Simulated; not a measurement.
Bh, configuration [Rn] 5f14 6d3 7s2 7p2 (not the ground configuration). Method: Dirac Kohn-Sham, PBE, spin-unpolarised, spherical densities, point nucleus; open shells are shared between the two j in proportion to 2j + 1; computed with a radial shooting solver on a logarithmic mesh with Libxc functionals.

Normalised radial functions P(r) = r R(r) (large component), r in bohr:

r	6d3/2	7p1/2	7p3/2
0.0006515	0.0000	0.0071	0.0003
0.0009044	0.0001	0.0090	0.0005
0.001256	0.0001	0.0114	0.0010
0.001743	0.0002	0.0147	0.0018
0.002419	0.0004	0.0192	0.0031
0.003359	0.0008	0.0251	0.0054
0.0047	0.0017	0.0332	0.0092
0.006524	0.0035	0.0431	0.0152
0.009057	0.0074	0.0545	0.0241
0.01257	0.0152	0.0652	0.0357
0.01745	0.0305	0.0700	0.0481
0.02423	0.0579	0.0599	0.0556
0.03363	0.1009	0.0257	0.0479
0.04669	0.1539	-0.0325	0.0148
0.06481	0.1880	-0.0868	-0.0387
0.08998	0.1470	-0.0804	-0.0749
0.1249	-0.0105	0.0188	-0.0387
0.1734	-0.2087	0.1242	0.0614
0.2426	-0.2235	0.0653	0.0970
0.3368	0.0663	-0.1296	-0.0277
0.4676	0.3655	-0.1552	-0.1468
0.6491	0.2365	0.1029	-0.0354
0.901	-0.2783	0.2904	0.1896
1.251	-0.7187	0.1049	0.2153
1.736	-0.7910	-0.3038	-0.0359
2.41	-0.5721	-0.5888	-0.3616
3.346	-0.2903	-0.5806	-0.5303
4.645	-0.0996	-0.3702	-0.4706
6.448	-0.0211	-0.1550	-0.2852
8.951	-0.0024	-0.0399	-0.1165
12.43	-0.0001	-0.0053	-0.0284

6d3/2: eigenvalue -10.489 eV, 3 radial nodes at r = 0.123, 0.318, 0.765 bohr, <r> = 1.93 bohr, 90 % of the charge inside 2.93 bohr. 7p1/2: eigenvalue -4.898 eV, 5 radial nodes at r = 0.0393, 0.119, 0.272, 0.581, 1.37 bohr, <r> = 3.36 bohr, 90 % of the charge inside 5.01 bohr. 7p3/2: eigenvalue -2.556 eV, 5 radial nodes at r = 0.0515, 0.143, 0.319, 0.683, 1.68 bohr, <r> = 4.39 bohr, 90 % of the charge inside 6.63 bohr.

Cost: the run behind this took 0.25 s of wall time on one thread (processor not recorded).
